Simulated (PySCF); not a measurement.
Spectrum to structure. Computed with TDDFT PBE0/def2-SVPD, vertical, gas phase, core orbitals frozen in the response in PySCF. Geometries: GFN2-xTB, one conformer each.

```json
{"state": "S1", "E (eV)": "3.42", "f": "0.0002"}
{"state": "S2", "E (eV)": "5.48", "f": "0.027"}
{"state": "S3", "E (eV)": "5.80", "f": "0.171"}
{"state": "S4", "E (eV)": "5.92", "f": "0.087"}
{"state": "S5", "E (eV)": "6.12", "f": "0.044"}
{"state": "S6", "E (eV)": "6.57", "f": "0.0052"}
{"state": "S7", "E (eV)": "6.57", "f": "0.0042"}
{"state": "S8", "E (eV)": "6.68", "f": "0.0003"}
```

Triplets computed (Tamm–Dancoff): 3.02, 3.61, 4.42 eV.

Orbital energies (eV): HOMO-3 -9.74, HOMO-2 -8.09, HOMO-1 -7.67, HOMO -6.51, LUMO -1.33, LUMO+1 -0.19, LUMO+2 0.69.

Question: Which structure fits? All have the formula C5H8OS.
A. `CC1=C[S@](=O)CC1`
B. `O=C1CCSCC1`
C. `C1=CS[C@@H](OC)C1`
D. `[C@@H]1(C)CC=C[S@@]1=O`
E. `C=CCOC(C)=S`

Answer: E. Its S1, at 3.42 eV, is the lowest among the candidates; the nearest of the others has S1 at 4.31 eV. S1 is HOMO→LUMO (100%). S1 has the pattern of n→π* at C=S. At the same level the other candidates give, for their lowest levels:
- `CO[C@H]1CC=CS1`: 4.96 eV (f 0.001); 5.52 eV (f 0.127); 5.70 eV (f 0.021); 6.17 eV (f 0.003); 6.42 eV (f 0.018); T1 3.74 eV; HOMO -6.03, LUMO 0.29 eV
- `CC1=C[S@](=O)CC1`: 4.55 eV (f 0.002); 5.64 eV (f 0.008); 5.67 eV (f 0.033); 6.11 eV (f 0.014); 6.45 eV (f 0.013); T1 4.22 eV; HOMO -6.58, LUMO -0.60 eV
- `C[C@@H]1CC=C[S@@]1=O`: 4.46 eV (f 0.001); 5.56 eV (f 0.004); 5.74 eV (f 0.030); 6.12 eV (f 0.033); 6.65 eV (f 0.010); T1 4.16 eV; HOMO -6.65, LUMO -0.75 eV
- `O=C1CCSCC1`: 4.31 eV (f 0.000); 4.82 eV (f 0.008); 5.49 eV (f 0.000); 6.40 eV (f 0.056); 6.57 eV (f 0.025); T1 3.71 eV; HOMO -6.74, LUMO -0.80 eV

Shape of the structure used: `[CH2:1]=[CH:2][CH2:3][O:4][C:5]([CH3:6])=[S:7]`: C1–C2–C3–O4 136°, C2–C3–O4–C5 177°, C3–O4–C5–C6 180°.

Timing: 5 timed runs behind this (TDDFT PBE0/def2-SVPD; inputs of 15 atoms) needed 29 to 56 s of wall time each (median 34 s), on one thread of Arm Neoverse N1 or Arm Neoverse V2 (where recorded). Some hosts were shared, so the times are rough.
